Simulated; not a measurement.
Reactions of `[SiH3][SiH2][GeH2][GeH2][GeH2][SiH3]`.

Program: an electronic-structure code. Geometries: PBE0-D4/def2-TZVP. ΔE: electronic, gas phase. CCSD(T)/CBS adds triple-zeta CCSD(T) − MP2 to the extrapolated MP2 energy (def2 sets, frozen cores). This one scheme is used for every species. Functionals use def2-TZVPP. For Ge outer-core shells are correlated without core-valence functions, which leaves a few kJ/mol of doubt a bond. Scalar relativity is left out up to krypton. One conformer a species, not always the lowest.

```tsv
reaction	CCSD(T)/CBS(def2) (eV)
`[SiH3][SiH2][GeH2][GeH2][GeH2][SiH3]` + `BNC` → `BN(C)[SiH2][SiH3]` + `[SiH3][GeH2][GeH2][GeH3]`	?
`[SiH3][SiH2][GeH2][GeH2][GeH2][SiH3]` + `BNC=C` → `BN(C=C)[SiH2][SiH3]` + `[SiH3][GeH2][GeH2][GeH3]`	0.07
`[SiH3][SiH2][GeH2][GeH2][GeH2][SiH3]` + `[SiH3][SiH2][SiH2][GeH3]` → `[SiH3][SiH2][GeH2][SiH2][SiH3]` + `[SiH3][GeH2][GeH2][SiH2][GeH3]`	0.00
`[SiH3][SiH2][GeH2][GeH2][GeH2][SiH3]` + `OCF` → `FCO[SiH2][SiH3]` + `[SiH3][GeH2][GeH2][GeH3]`	-0.38
`[SiH3][SiH2][GeH2][GeH2][GeH2][SiH3]` + `[NH2][AlH2]` → `[AlH2][NH][SiH2][SiH3]` + `[SiH3][GeH2][GeH2][GeH3]`	?
`[SiH3][SiH2][GeH2][GeH2][GeH2][SiH3]` + `BF` → `FB[SiH2][SiH3]` + `[SiH3][GeH2][GeH2][GeH3]`	0.60
```

(1) Fill in the missing values. (Estimate.)

Largest T1 diagnostic: 0.015, for `FB[SiH2][SiH3]`.

Results:

(1) Computed: `[SiH3][SiH2][GeH2][GeH2][GeH2][SiH3]` + `BNC` → `BN(C)[SiH2][SiH3]` + `[SiH3][GeH2][GeH2][GeH3]`: +0.02 eV; `[SiH3][SiH2][GeH2][GeH2][GeH2][SiH3]` + `[NH2][AlH2]` → `[AlH2][NH][SiH2][SiH3]` + `[SiH3][GeH2][GeH2][GeH3]`: -0.11 eV.

Wall-clock times of runs on species here (4 to 20 atoms): PBE0-D4/def2-TZVPP single point (15 runs), 0.3 to 12 s each on 2 to 8 threads, plus one NVIDIA H100 GPU for 5 of the runs; PBE0-D4/def2-TZVP vibrational analysis (10 runs), 2.1 s to 4.5 min each on 2 to 8 threads, plus one NVIDIA H100 GPU for 2 of the runs. They ran on various AMD EPYC and Arm Neoverse processors (where recorded). Some hosts and some GPUs were shared, and the program was a development build.
